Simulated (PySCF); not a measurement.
Some computed properties have been withheld. Give your best values.

AlMe2(guanMe), C7H18AlN3.
SMILES: `CN(C)C1[N](C)[Al]([CH3])([CH3])<-[N]=1C`

```json
{"property": "point group", "level": "PBE0-D3(BJ)/def2-SVP", "value": "?"}
{"property": "rotational constants A, B, C", "level": "PBE0-D3(BJ)/def2-SVP", "value": "1.326, 0.686, 0.577 GHz"}
{"property": "dipole moment", "level": "CAM-B3LYP/def2-SVPD", "value": "4.93 D"}
{"property": "HOMO energy", "level": "CAM-B3LYP/def2-SVPD", "value": "-7.68 eV"}
{"property": "LUMO energy", "level": "CAM-B3LYP/def2-SVPD", "value": "?"}
{"property": "lowest singlet excitation", "level": "TDDFT CAM-B3LYP/def2-SVPD", "value": "5.89 eV (210 nm, f = 0.002)"}
{"property": "strongest line among the 15 lowest singlet transitions", "level": "TDDFT CAM-B3LYP/def2-SVPD", "value": "S5 at 6.51 eV (191 nm, f = 0.265)"}
{"property": "lowest triplet excitation (Tamm–Dancoff)", "level": "TDA CAM-B3LYP/def2-SVPD", "value": "4.72 eV"}
{"property": "static isotropic polarisability", "level": "CAM-B3LYP/def2-SVPD", "value": "134.9 au"}
{"property": "electronic spatial extent ⟨r²⟩ about the centre of nuclear charge", "level": "CAM-B3LYP/def2-SVPD", "value": "?"}
{"property": "13C chemical shifts (computed TMS as zero) by class", "level": "GIAO B3LYP/pcSseg-1 (pcSseg-2 on Al)", "value": "176.5 (1 C), 39.0 (2 C), 34.3 (2 C), -13.8 (2 C) ppm"}
{"property": "1H chemical shifts (computed TMS as zero) by class", "level": "GIAO B3LYP/pcSseg-1 (pcSseg-2 on Al)", "value": "2.80 (6 H), 2.62 (6 H), -0.79 (6 H) ppm"}
{"property": "isotropic shieldings of nuclei other than C and H, by class", "level": "GIAO B3LYP/pcSseg-1 (pcSseg-2 on Al)", "value": "134 (2 N), 186 (1 N), 392 (1 Al) ppm"}
{"property": "core binding energies", "level": "ΔSCF SCAN, pcX-2 on the ionised atom, pcseg-1 elsewhere, spin-free X2C", "value": "C1s 288.6 (×2), C1s 291.3 (×2), C1s 291.9 (×2), C1s 292.8, N1s 403.6 (×2), N1s 405.5, Al1s 1564.8 eV"}
```

The electronic properties come from PySCF, for the isolated species, density fitting. One conformer (not necessarily the lowest) at the PBE0-D3(BJ)/def2-SVP geometry, without solvent or vibrations. NMR classes are plain means over equivalent atoms (diastereotopic ones count apart unless rotation or inversion swaps them), as if these changed places fast; in this geometry the members of some classes differ.

Give the electronic spatial extent ⟨r²⟩ about the centre of nuclear charge.

2323 bohr².

Give the LUMO energy.

0.76 eV.

What is the point group?

C2.

Point group C2 permits a dipole; with 4.93 D the species has a pure rotational spectrum. The dipole equals about 16.4 × 10⁻³⁰ C·m (1 D = 3.33564 × 10⁻³⁰ C·m). The rotational constants make it an asymmetric top with κ = (2B − A − C)/(A − C) = -0.71, nearer the prolate limit (−1). No computed singlet falls in the visible range (750 to 380 nm, 1.65 to 3.26 eV); S1 lies 2.63 eV above its blue end.

For the NMR shielding job (B3LYP/pcSseg-1 (pcSseg-2 on Al)), time: 38 s wall, 88 s CPU; peak memory 2.4 GiB. Hardware: 2 threads, Intel Xeon 6975P-C (x86_64), shared host with 192 logical CPUs at a one-minute load of 73.
